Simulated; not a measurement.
The neptunium ion Np1.5+, configuration [Rn] 5f3.5 7p2 (fractional occupations, a model configuration).

Calculated with a radial shooting solver on a logarithmic mesh with Libxc functionals: scalar-relativistic Kohn-Sham, r2SCAN, spin-unpolarised, spherical densities, finite nucleus; meta-GGA in the generalised Kohn-Sham scheme; Fermi nuclear charge, rms radius 5.7436 fm.

Energy parts (Ry):
| part | energy |
|---|---|
| total | -57501.6747 |
| kinetic | 67844.2567 |
| electron-nucleus | -145631.2336 |
| Hartree | 21246.7143 |
| exchange-correlation | -961.4122 |

Orbitals (lengths in bohr, moments of r in powers of bohr; <r^-3> diverges for s and p1/2):
orbital  occ.  eigenvalue (Ry)  <r^-3>       <r^4>
1s          2        -8759.243       -   1.852e-07
2s          2        -1648.466       -  0.00002521
2p          6        -1365.259   49760  0.00002319
3s          2        -419.8584       -   0.0008867
3p          6        -341.1633   12150    0.001067
3d         10        -273.6653    1333   0.0008267
4s          2        -109.3560       -     0.01780
4p          6        -83.56679    3211     0.02479
4d         10        -57.80750   322.2     0.03116
4f         14        -30.69456   72.17     0.03546
5s          2        -25.54406       -      0.3207
5p          6        -17.54420   761.1      0.5264
5d         10         -9.09681   63.08       1.070
5f        3.5         -1.49085   6.697       9.036
6s          2         -4.95220       -       7.367
6p          6         -2.96309   130.9       16.25
7p          2         -0.72897   16.37       622.0

The highest occupied level is 7p at -9.918 eV. Summed over all electrons, <r^2> = 92.15 bohr^2, which gives a Langevin (diamagnetic) susceptibility term of -73 x 10^-6 cm^3/mol.

Timing: the calculation behind this took 0.15 s (wall time) on one thread (processor not recorded).
